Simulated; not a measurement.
Reaction (redistribution): `C[SiH](O)[SiH](O)O` + `O[SiH2]C#C[SiH3]` → `O[SiH](O)C#C[SiH3]` + `C[SiH](O)[SiH2]O`

Computed with an electronic-structure code on PBE0-D4/def2-TZVP structures; ΔE is electronic, products minus reactants. CBS: MP2 limit from def2 TZ/QZ plus the TZ coupled-cluster correction, frozen cores. DFT in def2-TZVPP. B3LYP here is the variant with VWN-RPA as its local correlation; programs differ in this. Each species was taken in one conformer, which may not be the lowest.

(1) Is it downhill or uphill in electronic energy at CCSD(T)/CBS, and by how much? (Best estimate.)

(2) What do these levels give: PBE-D4, r2SCAN-D4, ωB97M-V, B2PLYP, r2SCAN, PBE0, B3LYP, HF/def2-TZVPP, MP2/def2-TZVPP, CCSD(T)/def2-TZVPP, MP2/CBS(def2), CCSD/CBS(def2)? (Best estimate.)

Largest T1 diagnostic among the species: 0.013.

## Answers

(1) The calculation gave: Downhill: ΔE = -0.06 eV.

(2) The program gave: PBE-D4 -0.06, r2SCAN-D4 -0.08, ωB97M-V -0.06, B2PLYP -0.05, r2SCAN -0.08, PBE0 -0.07, B3LYP -0.05, HF/def2-TZVPP -0.06, MP2/def2-TZVPP -0.06, CCSD(T)/def2-TZVPP -0.06, MP2/CBS(def2) -0.05, CCSD/CBS(def2) -0.06 eV.

Wall-clock times of runs on species here: PBE0-D4/def2-TZVP vibrational analysis (2 runs), 89 s to 2.5 min each. They ran on 2 to 4 threads of AMD EPYC 7R13 or Arm Neoverse V1, plus one NVIDIA H100 GPU for one of the runs. Shared hosts and GPUs; development build.
